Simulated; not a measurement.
`C[O][Ta]([F])(=[S])[Cl]`. Total charge 0; spin multiplicity 1. Ta takes the def2 core potential.

```xyz
9

C     1.534   -0.553   -0.027
O     0.131   -0.572   -0.146
Ta   -1.443    0.374    0.053
F    -2.539   -0.514    1.278
S    -0.914    2.313    0.832
Cl   -2.452    0.611   -1.994
H     1.844   -1.353    0.648
H     1.863    0.412    0.367
H     1.976   -0.719   -1.011
```

**Question.** What are the harmonic wavenumbers in cm⁻¹ at PBE0-D4/def2-TZVP (finite differences of forces, unscaled)? (An estimate is asked.)

**Answer.** The calculation gave: 73, 90, 91, 135, 140, 188, 222, 263, 404, 551, 583, 679, 1165, 1178, 1186, 1471, 1485, 1487, 3045, 3132, 3136.

**Question.** Is this a minimum?

**Answer.** Yes, all 21 modes are real.

**Question.** Give the ideal-gas thermochemistry at 298.15 K and 1 bar (rigid rotor, harmonic oscillator; point group C1, symmetry number 1).

**Answer.** Zero-point energy 123.8 kJ/mol; H(298) − E = 149.7 kJ/mol; entropy 409.3 J/(mol·K), of which translation 179.9, rotation 123.2, vibration 106.2; G(298) − E = 27.6 kJ/mol. Modes under 100 cm⁻¹ are hindered rotations or soft bends, so the harmonic entropy is rough.

**Question.** Rotational constants (cm⁻¹)?

**Answer.** 0.05223, 0.04061, 0.03573.

Wall-clock times of runs on this molecule (9 atoms): PBE0-D4/def2-TZVP relaxation, 31 s; PBE0-D4/def2-TZVP vibrational analysis, 2.1 min. They ran on one NVIDIA H100 GPU, with 2 threads of AMD EPYC 7R13. The hosts and some GPUs were shared, and the program was a development build.
